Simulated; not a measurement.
Species: Pa9+. Configuration: [Hg] 6p2.

Method: scalar-relativistic Kohn-Sham, PBE, spin-unpolarised, spherical densities, point nucleus; computed with a radial shooting solver on a logarithmic mesh with Libxc functionals.

Energy parts (hartree):
total: -27187.6333
kinetic: 31875.5391
electron-nucleus: -68372.3525
Hartree: 9767.5809
exchange-correlation: -458.4008

Orbitals (lengths in bohr, moments of r in powers of bohr; <r^-3> diverges for s and p1/2; r(max) is where P^2 peaks; r(90%) holds 90 % of the orbital's charge):
orbital  occ.  eigenvalue (hartree)  r(90%)  <r^-3>    r(max)      <r^2>
1s          2             -4159.201  0.0256       -  0.008273  0.0002694
2s          2             -778.0606  0.0909       -   0.04907   0.004033
2p          6             -649.1140  0.0885   45380   0.04184   0.003591
3s          2             -199.0552   0.221       -    0.1388    0.02584
3p          6             -163.1771   0.231   10960    0.1414    0.02762
3d         10             -131.6350   0.217    1229    0.1156    0.02299
4s          2             -53.67763   0.466       -    0.3094     0.1196
4p          6             -41.95470   0.506    2866    0.3303     0.1394
4d         10             -30.01219   0.539   292.2    0.3336     0.1524
4f         14             -17.29312   0.561   64.89    0.2906     0.1534
5s          2             -15.22938   0.958       -    0.6451     0.5154
5p          6             -11.60875    1.08   675.9    0.7160     0.6510
5d         10              -7.73320    1.28   57.27    0.8087     0.8871
6s          2              -5.61170    1.93       -     1.323      2.122
6p          2              -4.53189    2.21   163.7     1.515      2.785

The highest occupied level is 6p at -123.32 eV. The density falls to 0.001 e/bohr^3 at r = 2.85 bohr. Summed over all electrons, <r^2> = 28.85 bohr^2, which gives a Langevin (diamagnetic) susceptibility term of -22.8 x 10^-6 cm^3/mol.

Cost: the run behind this took 0.18 s of wall time on one thread (processor not recorded).
